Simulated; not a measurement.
BCNCl₂⁺, that is BCl2(CN) with one electron fewer. Charge 1, multiplicity 2. Geometry r2SCAN-D4/def2-SVP, that of the neutral singlet; atoms count from 1.

| atom | x (Å) | y (Å) | z (Å) |
| --- | --- | --- | --- |
| B1 | -0.3076 | 0.3787 | -0.1453 |
| Cl2 | -1.5283 | 0.9480 | 0.9551 |
| Cl3 | -0.1097 | 1.0697 | -1.7292 |
| C4 | 0.6210 | -0.7645 | 0.2935 |
| N5 | 1.3245 | -1.6320 | 0.6259 |

(1) Estimate the Mulliken populations from the PBE0/def2-TZVP orbitals of the program.

(2) Where does the spin sit?

(3) And the Mayer bond orders between bonded heavy atoms (over 0.3)?

Answers

(1) 
| atom | charge (e) | spin (α − β) |
| --- | --- | --- |
| B1 | 0.23 | -0.06 |
| Cl2 | 0.31 | 0.37 |
| Cl3 | 0.31 | 0.37 |
| C4 | -0.01 | 0.04 |
| N5 | 0.16 | 0.27 |
Mulliken values and Mayer orders depend strongly on the basis.

(2) Summed by element: B -0.06, Cl 0.75, C 0.04, N 0.27, of 1 unpaired in all. Largest on single atoms: Cl3 0.37, Cl2 0.37, N5 0.27.

(3) B1–Cl2 1.33 (1.74 Å); B1–Cl3 1.33 (1.74 Å); B1–C4 1.04 (1.54 Å); C4–N5 2.59 (1.17 Å).
